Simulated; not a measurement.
Starting geometry of a relaxation: [SiH(SiH3)]+ (intended: bonds Si1–H2, Si1–Si3, Si3–H4, Si3–H5, Si3–H6), bond Si3-H6 stretched by 0.9 A.

```xyz
6

Si    -0.4881     1.3635     1.0671
H      0.1183     2.5352     0.3684
Si    -0.0323    -0.4108    -0.2941
H      0.7646    -0.4619    -1.5368
H     -1.3389    -0.9681    -0.6936
H      0.9763    -2.0579     1.0891
```
Charge +1, spin multiplicity 2.

Describe the outcome of relaxing it with PBE-D3(BJ)/def2-TZVP, unrestricted as run.

After 15 energy evaluations the energy has fallen by 2.60 eV and the intended bonds are there. Against the start: Newly counted as bonds: Si3–H6 (2.38 → 1.48 Å). The end point (C1): minimum.

Final geometry:
Bonds (Å): Si1–H2 1.510, Si1–Si3 2.394, Si3–H4 1.493, Si3–H5 1.498, Si3–H6 1.483; angles (°): H2–Si1–Si3 118.4, Si1–Si3–H4 101.2, Si1–Si3–H5 95.9, Si1–Si3–H6 108.5, H4–Si3–H5 114.3, H4–Si3–H6 117.2, H5–Si3–H6 115.9.

At the end point <S²> = 0.75. Bonds are judged by distance (1.2 times the sum of covalent radii, 1.32 for bridging hydrogen, 1.5 where pieces are held stiffly; atoms across a flat four-ring of two O, N, S or halogen bridges, and doubly bridged s-block atoms, are not joined).
